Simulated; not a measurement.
Cost and result up the ladder for ScCl phthalocyanine (C₃₂H₁₆ClN₈Sc) (58 atoms). The state is a singlet with charge 0. Geometry: r2SCAN-D4/def2-SVP.

```xyz
58

C     2.788   -2.233   -5.528
C     3.223   -0.899   -5.668
C     2.974    0.052   -4.676
C     2.286   -0.369   -3.536
C     1.850   -1.705   -3.396
C     2.091   -2.654   -4.393
C     1.162   -1.785   -2.114
N     0.556   -2.880   -1.676
C    -0.168   -2.942   -0.568
N    -0.384   -1.938    0.350
C    -1.277   -2.385    1.299
N    -1.804   -1.694    2.299
C    -1.587   -0.404    2.515
N    -0.754    0.435    1.808
C    -0.895    1.717    2.293
N    -0.331    2.822    1.827
C     0.439    2.873    0.749
N     0.842    1.821   -0.043
C     1.548    2.316   -1.117
N     2.030    1.636   -2.148
C     1.854    0.336   -2.335
N     1.211   -0.552   -1.501
C     1.647    3.764   -0.993
C     2.252    4.737   -1.793
C     2.149    6.067   -1.381
C     1.450    6.418   -0.207
C     0.837    5.448    0.589
C     0.948    4.115    0.183
C    -1.837    1.702    3.405
C    -2.323    2.713    4.237
C    -3.247    2.351    5.220
C    -3.683    1.017    5.360
C    -3.206    0.007    4.521
C    -2.273    0.366    3.545
C    -1.625   -3.770    1.008
C    -2.469   -4.681    1.648
C    -2.588   -5.955    1.087
C    -1.889   -6.306   -0.088
C    -1.054   -5.392   -0.735
C    -0.927   -4.121   -0.168
H     3.002   -2.949   -6.327
H     3.766   -0.609   -6.572
H     3.303    1.090   -4.775
H     1.744   -3.683   -4.276
H     2.786    4.453   -2.704
H     2.616    6.856   -1.977
H     1.392    7.471    0.083
H     0.289    5.707    1.499
H    -1.982    3.744    4.116
H    -3.645    3.114    5.896
H    -4.408    0.774    6.141
H    -3.539   -1.029    4.617
H    -3.007   -4.397    2.556
H    -3.232   -6.699    1.565
H    -2.008   -7.313   -0.497
H    -0.512   -5.650   -1.648
Sc    0.872   -0.224    0.585
Cl    2.747   -0.704    1.841
```

The program on 4 threads of AMD EPYC 7R13 on a shared host and a share (37 GiB) of an NVIDIA H100 80GB HBM3. Times are rough, and most runs start from the orbitals of an earlier one. No level here is sound enough to serve as a yardstick. Binding counts from free atoms at the same level (C triplet, N quartet, H doublet, Sc doublet, Cl doublet; other spins of the atoms weren't run), without zero-point energy or a counterpoise term.

The 6-31G sets use Cartesian d functions. B3LYP takes the VWN-RPA correlation. HSE06 is defined as in plane-wave codes, on full-range PBE exchange. Single mean-field runs in 6-31G, def2-SVP, def2-TZVP are fitted with def2-universal-jkfit.

Run but left out: HF/6-31G (restricted singlet, unstable in another Hartree–Fock run and untested here); MP2/def2-SVP (restricted singlet, unstable towards broken spin symmetry).

```json
{"level": "B3LYP-D4/6-31G", "functions": "434", "wall time": "9.5 s", "binding energy per atom (eV)": "5.44", "remarks": "restricted SCF unstable in HF"}
{"level": "PBE-D4/def2-SVP", "functions": "689", "wall time": "12 s", "binding energy per atom (eV)": "6.01", "remarks": "restricted SCF unstable in HF"}
{"level": "PBE0-D4/def2-SVP (with forces)", "functions": "689", "wall time": "14 s", "binding energy per atom (eV)": "5.83", "remarks": "restricted SCF unstable in HF"}
{"level": "HSE06-D4/def2-SVP", "functions": "689", "wall time": "14 s", "binding energy per atom (eV)": "5.83", "remarks": "restricted SCF unstable in HF"}
{"level": "r2SCAN0-D4/def2-SVP", "functions": "689", "wall time": "16 s", "binding energy per atom (eV)": "5.61", "remarks": "restricted SCF unstable in HF"}
{"level": "PBE0-D4/def2-TZVP", "functions": "1418", "wall time": "24 s", "binding energy per atom (eV)": "5.72", "remarks": "restricted SCF unstable in HF"}
```
